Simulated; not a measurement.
Cr, configuration [Ar] 3d4 4s1 4f1 (not the ground configuration).

All-electron calculation, scalar-relativistic Kohn-Sham, PBEsol, spin-polarised, spherical densities, point nucleus; open shells are filled with parallel spins first. Program: a radial shooting solver on a logarithmic mesh with Libxc functionals.

Energy parts (hartree):
part                       energy
total                 -1049.35797
kinetic                1059.89940
electron-nucleus      -2497.56647
Hartree                 435.70763
exchange-correlation    -47.39854

Orbitals (lengths in bohr, moments of r in powers of bohr):
orbital  occ.  eigenvalue (hartree)    <1/r>      <r>       <r^4>
1s up       1             -216.2213    23.86  0.06360  0.00007612
1s down     1             -216.2202    23.86  0.06360  0.00007612
2s up       1             -24.87299    5.042   0.2936     0.01821
2s down     1             -24.81497    5.051   0.2932     0.01806
2p up       3             -20.96770    4.945   0.2603     0.01426
2p down     3             -20.92304    4.953   0.2598     0.01411
3s up       1              -3.12846    1.573   0.8982       1.410
3s down     1              -2.97964    1.569   0.8994       1.420
3p up       3              -2.07854    1.437   0.9574       2.057
3p down     3              -1.93068    1.433   0.9596       2.086
3d up       4              -0.48805    1.069    1.261       11.10
4s up       1              -0.38106   0.4595    2.840       133.7
3d down     0              -0.34404    1.050    1.296       13.23
4p up       0              -0.21102   0.3664    3.534       344.4
5s up       0              -0.07443   0.1550    8.370        9966
4d up       0              -0.04525   0.1521    8.884       16550
4f up       1              -0.01708  0.06525    16.80      125600

The highest occupied level is 4f up at -0.465 eV. The configuration is held as typed, so some empty levels lie below it. Summed over all electrons, <r^2> = 332.4 bohr^2, which gives a Langevin (diamagnetic) susceptibility term of -263 x 10^-6 cm^3/mol. Spin moment in Bohr magnetons: 6. The density falls to 0.001 e/bohr^3 at r = 3.97 bohr.

The run behind this took 0.29 s on one thread (processor not recorded).
